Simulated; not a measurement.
A nudged elastic band was laid between two geometries of BFGeH₄S (8 atoms, charge 0, multiplicity 1).

All numbers below come from an electronic-structure code, RKS PBE-D4/def2-SVP.

```
movable images  : 5
climbing image  : yes
spring          : 5.0 eV/Å²
optimiser       : quadratic models (default)
start path      : through a guess of the saddle point
force threshold : 0.05 eV/Å
iteration limit : 60
end points      : relaxed
```

First end point:

```xyz
8
Properties=species:S:1:pos:R:3
F -1.732 -1.296 0.491
B -0.820 -0.458 0.981
Ge 0.110 0.901 -0.264
S 1.749 -0.620 -0.762
H -0.442 -0.624 2.130
H -0.561 1.401 -1.573
H 0.886 2.053 0.421
H 0.903 -1.413 -1.480
```

Last end point:

```xyz
8
Properties=species:S:1:pos:R:3
F -0.826 -0.435 2.220
B -0.882 -0.495 0.894
Ge 0.109 0.890 -0.280
S 1.832 -0.543 -0.733
H -1.413 -1.473 0.387
H -0.551 1.357 -1.606
H 0.799 2.084 0.425
H 1.023 -1.443 -1.362
```

Problem. Which bonds break or form, and what moves?

Solution. No bond is made or broken. The dihedral F1–B2–Ge3–H7 goes from 166 to -6°.

Problem. What energy profile does the band end with?

Solution. It converged. The highest image is number 3 of 0 to 6, 4.8 kJ/mol above the first end and 5.2 kJ/mol above the last; the last end lies 0.4 kJ/mol below the first. A vibrational analysis at the climbing image gives one clearly imaginary mode, 42i cm⁻¹: a first-order saddle point.

| image | path coordinate (Å) | energy (kJ/mol) | dihedral F1–B2–Ge3–H7 (°) |
| --- | --- | --- | --- |
| 0 | 0.00 | 0.0 | 166 |
| 1 | 0.71 | 1.9 | 138 |
| 2 | 1.42 | 4.0 | 108 |
| 3 | 2.13 | 4.8 | 79 |
| 4 | 2.90 | 4.3 | 50 |
| 5 | 3.67 | 1.9 | 19 |
| 6 | 4.44 | -0.4 | -6 |

Problem. What is the geometry of the highest image?

Solution. 
```xyz
8
Properties=species:S:1:pos:R:3:forces:R:3
F -2.199 -0.234 1.221 0.00 0.00 0.00
B -0.926 -0.508 0.958 -0.01 0.01 0.00
Ge 0.144 0.730 -0.346 0.00 0.00 0.00
S 2.081 -0.269 -0.940 0.00 0.00 0.00
H -0.437 -1.488 1.499 0.01 0.00 0.00
H -0.677 1.147 -1.604 0.00 0.00 0.00
H 0.612 2.036 0.354 0.00 0.00 0.00
H 1.494 -1.472 -1.197 0.00 0.00 0.00
```

Problem. What are the harmonic wavenumbers there?

Solution. 42i, 77, 114, 254, 325, 386, 545, 553, 685, 759, 787, 829, 1063, 1287, 2038, 2067, 2527, 2617 cm⁻¹.

The band took 17 iterations and of the order of 4 core-minutes.

Run time: 2.2 min on 2 threads of Arm Neoverse V1, with other jobs on the host, peak memory 0.15 GiB.
